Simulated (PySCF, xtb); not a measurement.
C3H6BFO, SMILES C=CB(F)CO.

xtb with GFN2-xTB at its own geometry gives an orbital gap of 3.16 eV and a dipole moment of 2.02 D.

Geometry optimised at ωB97X-D3(BJ)/def2-SVP. This is a generated structure with no PubChem entry under its InChIKey; it may be hypothetical. Other conformers were not sampled.

**Question.** What does r2SCAN/def2-TZVP (PySCF) give? (The exact figures need the calculation; the answer reports its results.)

**Answer.** gap 3.88 eV (levels -6.31 and -2.43 eV), dipole 1.66 D.
